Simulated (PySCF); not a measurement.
PySCF was given this input:
```python
from pyscf import gto, scf, dft

mol = gto.M(
    atom='''
C     0.84692229    1.66620199   -0.08747240
C     0.09879661    0.62624235    0.04234718
C    -0.68909255   -0.45553461    0.18070429
C    -0.31450294   -1.74723046   -0.10483390
H     1.47874189    2.03273611    0.71229901
H     0.89057657    2.24159017   -1.00409682
H    -1.69512568   -0.27739734    0.54712238
H     0.67137918   -1.97107091   -0.46990799
H    -0.99831246   -2.56393367    0.03011240
''',
    basis='6-31g',
    spin=1,
    verbose=4,
)

mf = dft.UKS(mol)
mf.xc = 'tpss'
mf.kernel()
```

What does this run give for the Mulliken (on the basis functions themselves) charges in atom order, number of basis functions, nuclear repulsion energy, HOMO energy, <S^2>?


```
Quantity                                                                                                                                        Result
------------------------------------------------------------------  ----------------------------------------------------------------------------------
Mulliken (on the basis functions themselves) charges in atom order  C1 -0.47, C2 0.17, C3 -0.19, C4 -0.29, H5 0.16, H6 0.16, H7 0.17, H8 0.15, H9 0.14
number of basis functions                                                                                                                           46
nuclear repulsion energy                                                                                                                    96.6893 Eh
HOMO energy                                                                                                                                   -4.12 eV
<S^2>                                                                                                                                            0.772
```

These values belong to the state on which the SCF converged, which isn't shown to be the lowest.
